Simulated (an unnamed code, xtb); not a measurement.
## Two structures of C2F2Li

Structure a: a doublet given by its coordinates. Structure b: a doublet given by its coordinates. Both are isolated molecules in the gas phase, relaxed with BLYP-D3(BJ)/def2-SVP.

a (Å):

```xyz
5

C    -0.0316    0.5309   -0.1582
C    -0.1181    0.2748    1.0824
F    -0.2016    0.1926    2.3657
F    -0.0271   -1.3615   -1.2050
Li    0.0726    0.0499   -2.0602
```

Close contacts (Å): C1–C2 1.27, C1–Li5 1.96, C2–F3 1.29, F4–Li5 1.65.

b (Å):

```tsv
atom	x (Å)	y (Å)	z (Å)
C	-1.5007	2.0382	-0.0810
C	-2.1394	0.8989	-0.3829
F	-1.3199	2.5236	1.1564
F	-2.1995	0.5929	-1.8171
Li	-1.2830	2.1353	-2.0428
```

Close contacts (Å): C1–C2 1.34, C1–F3 1.34, C1–Li5 1.98, C2–F4 1.47, C2–Li5 2.24, F4–Li5 1.81.

Problem. Estimate E(b) − E(a) at the level CCSD(T)/def2-SVP.

Solution. Calculated at CCSD(T)/def2-SVP: E(b) − E(a) = −44.3 kJ/mol, so structure b lies lower.

The same difference at several levels:

```csv
level,geometry,E(b) − E(a) (kJ/mol),departure from the last row (kJ/mol),"job, with rough time for the two"
GFN2-xTB,GFN2-xTB,+35.1,+79.3,optimisation
HF/STO-3G,GFN2-xTB,−140.3,−96.0,"single point, 8.7 s"
r2SCAN-D4/def2-SVP,GFN2-xTB,−43.0,+1.2,"single point, 24 s"
BLYP-D3(BJ)/def2-SVP,BLYP-D3(BJ)/def2-SVP,−12.8,+31.5,"optimisation, 3.8 min"
HF/def2-SVP,BLYP-D3(BJ)/def2-SVP,−46.0,−1.7,part of the CCSD(T) run
MP2/def2-SVP,BLYP-D3(BJ)/def2-SVP,−27.6,+16.6,part of the CCSD(T) run
CCSD(T)/def2-SVP,BLYP-D3(BJ)/def2-SVP,−44.3,,"single point, 70 s"
```

GFN2-xTB puts the two in the other order. The largest departure from CCSD(T)/def2-SVP is that of HF/STO-3G, 96.0 kJ/mol. MP2 in a larger basis moves the difference by +9.7 kJ/mol, a step that isn't added because spin contamination makes open-shell MP2 unreliable in this search.

With harmonic frequencies from BLYP-D3(BJ)/def2-SVP (ideal gas, rigid rotor, one conformer each, 298.15 K, 1 atm): on the last row, ΔE + ΔZPE = −42.1, ΔH = −44.4, ΔG = −37.9 kJ/mol.

Open shells are spin-unrestricted, with notable spin contamination under HF/STO-3G, HF/def2-SVP, MP2/def2-SVP, CCSD(T)/def2-SVP. The correlated steps freeze 4 core orbitals; the last core shell of Li is correlated, in a basis made for valence electrons. Programs: unnamed code, xtb 6.7.1; the last row on 1 thread of Intel(R) Xeon(R) Processor @ 2.50GHz (Skylake/Cascade Lake) on a shared host.

Wall times with 5 atoms in the input: unnamed code (12 runs), 2 s to 2.3 min each. They ran on one thread of Intel Xeon at 2.5 GHz (Skylake/Cascade Lake). Each time covers all that its run computed. The machines were shared with other jobs. The unnamed code was a development build.
